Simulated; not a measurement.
All-electron atom: Es3+ in [Rn] 5f9 6f1 (not the ground configuration).

All-electron calculation, Dirac Kohn-Sham, PBE, spin-unpolarised, spherical densities, finite nucleus; open shells are shared between the two j in proportion to 2j + 1; Fermi nuclear charge, rms radius 5.85 fm (estimated from 0.836 A^(1/3) + 0.57 fm). Program: a radial shooting solver on a logarithmic mesh with Libxc functionals.

Energy parts (eV):
| part | energy |
|---|---|
| total | -924286.73 |
| kinetic | 1181267.20 |
| electron-nucleus | -2427961.20 |
| Hartree | 337331.00 |
| exchange-correlation | -14923.73 |

Orbitals (lengths in bohr, moments of r in powers of bohr; <r^-3> diverges for s and p1/2):
orbital,occ.,eigenvalue (eV),<r^4>,<1/r>,<r^2>,<r^-3>
1s1/2,2,-138627.8,1.315e-07,140.5,0.0002116,-
2s1/2,2,-26673.69,0.00001713,36.18,0.003076,-
2p1/2,2,-25826.69,9.523e-06,36.24,0.002077,-
2p3/2,4,-20277.86,0.00002060,24.82,0.003233,46290
3s1/2,2,-6917.751,0.0006081,13.04,0.01996,-
3p1/2,2,-6521.860,0.0005068,12.97,0.01776,-
3p3/2,4,-5218.953,0.0008867,9.940,0.02379,11860
3d3/2,4,-4593.628,0.0005502,9.845,0.01768,2127
3d5/2,6,-4341.329,0.0006422,9.283,0.01926,1562
4s1/2,2,-1864.870,0.01189,5.598,0.09117,-
4p1/2,2,-1680.570,0.01185,5.494,0.08996,-
4p3/2,4,-1328.482,0.01947,4.456,0.1158,3261
4d3/2,4,-1036.630,0.01956,4.282,0.1130,557.6
4d5/2,6,-973.7597,0.02230,4.085,0.1209,397.4
4f5/2,6,-589.2663,0.02104,3.844,0.1100,102.5
4f7/2,8,-571.9145,0.02239,3.770,0.1137,94.97
5s1/2,2,-457.6244,0.1954,2.537,0.3742,-
5p1/2,2,-381.7902,0.2259,2.428,0.3990,-
5p3/2,4,-291.2578,0.3745,2.032,0.5133,834.2
5d3/2,4,-179.8191,0.5758,1.816,0.6207,122.4
5d5/2,6,-166.3015,0.6665,1.738,0.6671,85.66
5f5/2,3.85714,-44.2172,3.160,1.263,1.294,12.52
5f7/2,5.14286,-42.1968,3.526,1.231,1.362,11.31
6s1/2,2,-95.1663,4.308,1.080,1.742,-
6p1/2,2,-71.7420,6.453,0.9719,2.107,-
6p3/2,4,-56.0125,11.78,0.8105,2.844,138.5
6f5/2,0.428571,-11.6337,692.4,0.2763,21.63,0.4675
6f7/2,0.571429,-11.5577,715.9,0.2742,22.03,0.4493

The highest occupied level is 6f7/2 at -11.558 eV. The electron density at the nucleus is 1.12e+07 e/bohr^3. Summed over all electrons, <r^2> = 66.97 bohr^2, which gives a Langevin (diamagnetic) susceptibility term of -53 x 10^-6 cm^3/mol. The density falls to 0.001 e/bohr^3 at r = 4.57 bohr.

Timing: the run behind this took 0.29 s (wall time) on one thread (processor not recorded).
